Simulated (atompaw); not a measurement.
## vanadium (V) PAW (atompaw): all-electron and pseudo phase curves

atompaw 4.2.0.5 input, output lines left out:

```
V 23
LDA-PW scalarrelativistic loggrid 1500 logderivrange -7 5 301
4 4 3 0 0 0
4 1 0
3 2 3
0 0 0
c
c
v
v
c
v
v
v
2
2.10 1.95 1.75 1.65
n
n
y
0.15
n
custom polynom vanderbiltortho sinc
3 1 ultrasoft
1.40
2.10
1.20
1.60
2.10
2.10
```

The phase is arctan(r·u′/u) with u = r·R(r), unwrapped; energies in Ry, scanned from -7 to 5 Ry. A pole is an energy at which the radial function vanishes at the test radius. The pseudo phase is shifted by a multiple of π to meet the all-electron one at the reference energy, and phase errors are pseudo minus all-electron; the curves can meet again beyond the range given. Levels narrower than the energy grid can be missing from the lists of poles.

Question: For each channel, where are the poles, and over which energies does the pseudopotential scatter like the atom?

Answer:

```json
{"channel": "s", "radius (bohr)": "2.12", "reference energy (Ry)": "-0.36", "poles, all-electron": "-5.02, 4.88", "poles, pseudo": "-5.02, 3.49", "unbroken range about the reference energy with phases within 0.05 rad": "below 1.7", "phase error 1 Ry above the reference energy (rad)": "-0.028"}
{"channel": "p", "radius (bohr)": "2.12", "reference energy (Ry)": "-0.11", "poles, all-electron": "-3.03", "poles, pseudo": "-3.03", "unbroken range about the reference energy with phases within 0.05 rad": "the whole range", "phase error 1 Ry above the reference energy (rad)": "+0.000"}
{"channel": "d", "radius (bohr)": "2.12", "reference energy (Ry)": "-0.40", "poles, all-electron": "0.14", "poles, pseudo": "0.14", "unbroken range about the reference energy with phases within 0.05 rad": "below 2.7", "phase error 1 Ry above the reference energy (rad)": "+0.000"}
```

Phases in the d channel:

| E (Ry) | all-electron | pseudo |
| --- | --- | --- |
| -7.00 | 1.392 | 1.393 |
| -6.52 | 1.385 | 1.386 |
| -6.04 | 1.378 | 1.379 |
| -5.56 | 1.370 | 1.370 |
| -5.08 | 1.360 | 1.361 |
| -4.60 | 1.349 | 1.349 |
| -4.12 | 1.335 | 1.336 |
| -3.64 | 1.319 | 1.320 |
| -3.16 | 1.298 | 1.299 |
| -2.68 | 1.271 | 1.272 |
| -2.20 | 1.232 | 1.232 |
| -1.72 | 1.167 | 1.168 |
| -1.24 | 1.032 | 1.032 |
| -0.76 | 0.515 | 0.516 |
| -0.28 | -1.183 | -1.183 |
| 0.20 | -1.600 | -1.600 |
| 0.68 | -1.744 | -1.744 |
| 1.16 | -1.847 | -1.846 |
| 1.64 | -1.958 | -1.955 |
| 2.12 | -2.119 | -2.108 |
| 2.60 | -2.416 | -2.376 |
| 3.08 | -3.020 | -2.897 |
| 3.56 | -3.764 | -3.609 |
| 4.04 | -4.179 | -4.070 |
| 4.52 | -4.379 | -4.300 |
| 5.00 | -4.491 | -4.428 |

Cost: the atompaw run behind this took 4.1 s (wall time) on one thread (processor not recorded).
